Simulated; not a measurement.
Program: an electronic-structure code.

input.yaml

```yaml
crystal:
  periodic: [false, false, false]
  atoms:
    - { symbol: C, position_ang: [-0.713735, -1.573576, -1.300912] }
    - { symbol: C, position_ang: [-0.011381, -1.665879, 0.129685] }
    - { symbol: Si, position_ang: [0.32824, 0.076593, 0.727653] }
    - { symbol: P, position_ang: [-1.419665, 1.216863, 1.523986] }
    - { symbol: O, position_ang: [0.94458, 0.801435, -0.726794] }
    - { symbol: C, position_ang: [1.540681, 2.119508, -0.479222] }
    - { symbol: H, position_ang: [-1.570368, -0.849852, -1.185649] }
    - { symbol: H, position_ang: [-0.957378, -2.616237, -1.613696] }
    - { symbol: H, position_ang: [-0.035125, -1.049699, -2.011141] }
    - { symbol: H, position_ang: [0.910803, -2.282877, 0.00899] }
    - { symbol: H, position_ang: [-0.606611, -2.213997, 0.889634] }
    - { symbol: H, position_ang: [1.388644, 0.067179, 1.768723] }
    - { symbol: H, position_ang: [-2.115738, 1.06819, 0.327572] }
    - { symbol: H, position_ang: [-2.036887, -0.013632, 1.996874] }
    - { symbol: H, position_ang: [0.854432, 3.02911, -0.269174] }
    - { symbol: H, position_ang: [2.317362, 2.021676, 0.299928] }
    - { symbol: H, position_ang: [2.133915, 2.3465, -1.343931] }
magnetization:
  spin_polarized: true
basis:
  gaussian: { orbitals: STO-3G }
hamiltonian:
  xc: pbe
  dispersion: d4
md:
  timestep: -0.5
  n_steps: 25
  ensemble: nvt_nose_hoover
  temperature: 1500.0
  initial_velocities: maxwell_boltzmann
  seed: 149577
  nose_hoover: { tau: 50.0, chain_length: 1 }
```

Launched with:

```bash
$ dft run input.yaml --threads 1 --pin off --max-ram 2048MiB --backend cpu --events-out ev --progress --plain --runs-dir out
```

Problem. What happens when this is run?

Solution. The program refused the input.

```
Error: invalid value for `md.timestep`: must be finite and > 0; got -0.5 fs
```

Time and hardware: the PBE-D4/STO-3G dynamics run behind this (17 atoms in its input) lasted 0.02 s of wall time on one thread of Arm Neoverse V2. The host was shared, and the program was a development build.
